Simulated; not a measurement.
**Reading a saddle point**

A first-order saddle point of CH$_{6}$ClMgN, singlet, PBE0-D4/def2-TZVP, with one imaginary mode of 923i cm⁻¹:

| atom | x (Å) | y (Å) | z (Å) |
| --- | --- | --- | --- |
| Mg1 | -1.5422 | 0.6673 | -0.2084 |
| N2 | 0.4262 | 0.4310 | -0.2153 |
| C3 | 1.0595 | -0.8769 | -0.1749 |
| Cl4 | -3.5351 | 0.8068 | -1.1061 |
| H5 | -0.1949 | 0.7446 | 1.0869 |
| H6 | -0.9553 | 0.8544 | 1.6440 |
| H7 | 1.0714 | 1.1214 | -0.5794 |
| H8 | 0.4475 | -1.5649 | 0.4227 |
| H9 | 2.0488 | -0.8483 | 0.2947 |
| H10 | 1.1741 | -1.3353 | -1.1643 |

Basis: def2-TZVPP and def2-QZVPP; cores frozen in the correlated methods. The outer core shell of Li, Na, Mg and K is correlated. The def2 sets are not built for correlating such inner shells, so the correlated values are less sure here. Extrapolation: Hartree–Fock as exp(−7.88 √X), correlation as X^−2.97.

(1) Which contacts change along the imaginary mode, and what lies on either side? (Judge from chemistry; the calculation decides.)

(2) Which side is lower, and how far does the saddle lie above each? (Judge from chemistry; the value comes from the calculation.)

T1 diagnostic: at most 0.010.

## Answers

(1) Computed: The step is CH₄ClMgN ([CH3][NH][Mg][Cl]) + H₂ → CH₅N ([CH3][NH2]) + MgHCl ([MgH][Cl]) (still joined by a long Mg–N bond), with the molecules in contact on both sides. Shortening one way: Mg1–H6, N2–H5; lengthening the same way: Mg1–N2, H5–H6.
| pair | one side (Å) | saddle (Å) | other side (Å) |
| --- | --- | --- | --- |
| Mg1–H6 | 2.27 | 1.95 | 1.71 |
| N2–H5 | 2.87 | 1.48 | 1.01 |
| Mg1–N2 | 1.88 | 1.98 | 2.17 |
| H5–H6 | 0.75 | 0.95 | 3.35 |

(2) The calculation gives: The side with Mg1–H6, N2–H5 short is lower by 16.46 kcal/mol; the saddle lies 29.50 kcal/mol above it and 13.05 kcal/mol above the other (CCSD(T) at an estimated basis limit (MP2 extrapolated from triple and quadruple zeta, plus CCSD(T) − MP2 in triple zeta); electronic energies).

Labels in which every atom is bracketed show which atoms are joined, not bond orders.

For scale, one of the runs: CCSD(T)/def2-TZVPP, 220 basis functions, launched by `dft run in.yaml --threads 4 --pin off --events-out ev --progress --plain --max-ram 9574MiB`. Time: 100 s of wall clock on 4 CPU threads of an Arm Neoverse V1; the host was shared. Peak host memory: 3.6 GiB.
